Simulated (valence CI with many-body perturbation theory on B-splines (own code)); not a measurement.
Rf+: fill in the table

Computed by configuration interaction combined with many-body perturbation theory (CI+MBPT): three valence electrons over a frozen Dirac-Fock core [Rn] 5f14, radial functions for each j: 9 s, 9 p, 10 d, 8 f, 5 g, 3 h, 1 i, with the one-electron correlation potential Σ1 (screened to all orders), the two-electron term Σ2, the three-electron term Σ3, Breit, model QED; selected single and double excitations, second order for the rest, scaled by the run's own slope (own B-spline code, finite nucleus).

With an open or low-lying d shell, typical errors are a few hundred cm⁻¹, and configurations can be misplaced against each other by 1,000 to 3,000.

```
             Level  E (cm⁻¹)
     6d 7s2 2D_3/2       0.0
     6d 7s2 2D_5/2      6619
     6d2 7s 4F_3/2     13747
     6d2 7s 4F_5/2     15748
    7s2 7p 2P°_1/2     19284
     6d2 7s 4F_7/2         ?
     6d2 7s 4P_1/2     22386
     6d2 7s 4F_9/2         ?
     6d2 7s 4P_5/2     24639
     6d2 7s 4P_3/2     25230
     6d2 7s 2F_5/2     27496
     6d2 7s 2D_3/2         ?
  6d 7s 7p 4F°_3/2     28797
     6d2 7s 2G_7/2         ?
     6d2 7s 2P_1/2     30188
  6d 7s 7p 4F°_5/2         ?
     6d2 7s 2G_9/2     32008
     6d2 7s 2D_5/2     33314
7s2 7p 2P°_3/2 [a]     33482
     6d2 7s 2F_7/2         ?
```

Names give the largest LS component (configuration and term), which can be under half, so a name can repeat, a term be missing and a line seem to break the LS rules; names also repeat where a configuration has a term twice. Letters in brackets count levels of one name in rising energy.

Problem. The levels stand in rising order. What does the calculation give for the missing energies?

Solution. 6d2 7s 4F_7/2 19307; 6d2 7s 4F_9/2 22903; 6d2 7s 2D_3/2 27853; 6d2 7s 2G_7/2 29951; 6d 7s 7p 4F°_5/2 31926; 6d2 7s 2F_7/2 34849.

Timing: the run behind this took 3.7 min on one thread of Intel Xeon at 2.3 GHz. The host was shared, so the time is rough.
